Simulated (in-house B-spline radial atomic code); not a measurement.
RPA and G0W0 on HSE06: Lr3+

Configuration [Rn] 5f14, mean-field start HSE06. Computed with an all-electron radial atomic-structure program (B-spline basis): all electrons, scalar-relativistic (spin-free one-electron X2C), finite nucleus, each spin shell either full or empty, empty states to l = 9 with an (l + 1/2)⁻⁴ tail; G0W0 by contour deformation at full frequency.

Without the two-electron picture change, the correlation of inner shells comes somewhat too large for so heavy an element.

Command:
```bash
python run_gw.py task.json out
```
Settings (radii: box in bohr, nucleus in fm):
```
Z                        103
electrons                100
configuration            [Rn] 5f14
hamiltonian              x2c
method                   hse06
lmax                     9
rms_radius               5.94651
spin_polarised           False
box_radius               14.14
intervals                67
```

Cost of the run: 4.5 s on 1 thread of Intel(R) Xeon(R) 6975P-C, on a shared host.

Energies (hartree):

| term | value |
| --- | --- |
| mean-field total | -37552.63955 |
| Hartree-Fock functional on these orbitals | -37542.10063 |
| direct second order | -11.181 |
| second-order exchange | 2.6828 |
| SOSEX correction | 2.5086 |

Task: What is the RPA correlation energy, and what remains with SOSEX?

Result: RPA gives -9.7023 hartree (-2.64 eV per electron); RPA + SOSEX gives -7.1937, and the second-order doubles -8.498 hartree (no singles). RPA lacks exchange-type terms and so overcorrelates at short range.

Quasi-particle levels (eV):

```
level  occupied  mean field  Σx - vxc     Σc  QP weight     G0W0
   5f       yes      -39.43     -7.62      ?          ?        ?
   6p       yes      -57.42     -5.95  -0.72      0.855   -64.08
   7s        no     -24.532      4.24  -1.47      0.979  -21.768
```

G0W0 = mean field + (Σx - vxc) + Σc, with Σc (partial-wave tail included) taken at the quasi-particle energy. Only the outer levels were computed. Levels of low weight are left out.

Task: Where does G0W0 put 5f?

Result: At -45.73 eV, with Σc = 1.32 eV and a quasi-particle weight of 0.923. The tabulated removal energy is 43.6 ± 0.4 eV (NIST, semi-empirical); the calculation leaves out spin-orbit coupling, Breit and QED terms, and what these don't explain is the method's own error.
